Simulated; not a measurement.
Reactions of CH3BrZn (`[CH3][Zn][Br]`).

Isolated molecules relaxed with PBE0-D4/def2-TZVP; ΔE leaves out vibrations. CCSD(T)/CBS adds triple-zeta CCSD(T) − MP2 to the extrapolated MP2 energy (def2 sets, frozen cores). This one scheme is used for every species. Triplets are unrestricted, without spin–orbit coupling. For Br outer-core shells are correlated without core-valence functions, which leaves a few kJ/mol of doubt a bond. Scalar relativity is left out up to krypton. Each species was taken in one conformer, which may not be the lowest.

Problem. Order these by ΔE at CCSD(T)/CBS, lowest first. (Best estimate.)
A. `[CH3][Zn][Br]` + `F[Si](F)(F)S` → `[CH3][Zn][S][Si](F)(F)F` + HBr
B. `[CH3][Zn][Br]` + HBr → `[Br][Zn][Br]` + CH₄
C. `[CH3][Zn][Br]` → `[CH2]` (triplet) + `[ZnH][Br]`
D. `[CH3][Zn][Br]` + `C[SiH](O)P` → `[CH3][Zn][PH2]` + `C[SiH](O)Br`
E. `[CH3][Zn][Br]` + `N=CO` → `[CH3][Zn][O]C=N` + HBr
F. `[CH3][Zn][Br]` + CH₃SH → `C[S][Zn][Br]` + CH₄
G. `[CH3][Zn][Br]` + H–F → `[F][Zn][Br]` + CH₄
H. `[CH3][Zn][Br]` + `C[Si](C)(C)O` → `[CH3][Zn][O][Si](C)(C)C` + HBr

Solution. B (-160.2 kJ/mol), F (-96.0 kJ/mol), G (-75.4 kJ/mol), D (+20.4 kJ/mol), A (+36.1 kJ/mol), H (+89.1 kJ/mol), E (+114.5 kJ/mol), C (+470.5 kJ/mol).

Largest T1 diagnostic: 0.016, for `[CH3][Zn][O]C=N`.

Wall-clock times of runs on species here: PBE0-D4/def2-TZVP vibrational analysis (16 runs), 1.2 s to 2.9 min each. They ran on 2 to 4 threads of various AMD EPYC, Arm Neoverse and Intel Xeon processors (where recorded), plus one NVIDIA H100 GPU for 2 of the runs. Some shared hosts and GPUs; development build.
